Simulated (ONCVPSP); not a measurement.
**Logarithmic derivatives: berkelium, ONCV**

berkelium (Bk), optimised norm-conserving Vanderbilt (ONCV), made with ONCVPSP 4.0.1 (PBE, scalar-relativistic). Core [Xe] 4f14 5d10 6s2, reference 5f8.5 6p6 6d0.5 7s2. Waves: 7s: rc 3.20 bohr, ncon 4, nbas 7, qcut 1.8 1/bohr, 1 projector; 6p: rc 1.90 bohr, ncon 4, nbas 8, qcut 4.1 1/bohr, 2 projectors, debl 3.4 Ha; 6d: rc 3.80 bohr, ncon 4, nbas 9, qcut 4.7 1/bohr, 3 projectors, debl 2.2 Ha; 5f: rc 1.35 bohr, ncon 4, nbas 9, qcut 14.6 1/bohr, 2 projectors, debl 1.4 Ha. Local part: polynomial inside 1.15 bohr (lpopt 5, dvloc0 0 Ha). Core correction: Teter function, fcfact 5, rcfact 1.15.

The phase is arctan(r·R′/R) of the radial function R(r), unwrapped; energies in Ha, scanned from -2 to 5 Ha. A pole is an energy at which the radial function vanishes at the test radius. The pseudo phase is shifted by a multiple of π to meet the all-electron one at the reference energy, and phase errors are pseudo minus all-electron; the curves can meet again beyond the range given. Levels narrower than the energy grid can be missing from the lists of poles.

Question: For each channel, where are the poles, and over which energies does the pseudopotential scatter like the atom?

Answer:

```
channel  radius (bohr)  reference energy (Ha)  poles, all-electron     poles, pseudo  unbroken range about the reference energy with phases within 0.05 rad  phase error 1 Ha above the reference energy (rad)
      s           3.24                  -0.16           0.69, 3.92        0.59, 2.30                                                              below 0.7                                             -0.070
      p           1.93                  -0.93                 0.33              0.32                                                              below 1.3                                             -0.001
      d           3.86                  -0.05     0.12, 1.63, 4.12  0.12, 1.63, 4.12                                                        the whole range                                             +0.001
      f           1.37                  -0.21                 1.31              1.31                                                        the whole range                                             -0.000
```

Note: ghosts flagged at negative energy: s at -406.7 eV, s at -84.7 eV; GHOST(+) flagged for p at 36.1 eV, d at 114.5 eV. A true bound ghost makes a file unfit for plane-wave use.

Phases in the f channel:

```tsv
E (Ha)	all-electron	pseudo
-1.98	0.774	0.773
-1.62	0.528	0.527
-1.26	0.114	0.114
-0.90	-0.433	-0.433
-0.54	-0.880	-0.880
-0.18	-1.153	-1.153
0.18	-1.317	-1.317
0.54	-1.425	-1.425
0.90	-1.503	-1.503
1.26	-1.564	-1.564
1.62	-1.615	-1.615
1.98	-1.660	-1.660
2.34	-1.703	-1.703
2.70	-1.746	-1.746
3.06	-1.792	-1.792
3.42	-1.843	-1.843
3.78	-1.904	-1.904
4.14	-1.981	-1.981
4.50	-2.083	-2.083
4.86	-2.226	-2.226
```

The ONCVPSP run behind this took 10 s (wall time) on one thread (processor not recorded).
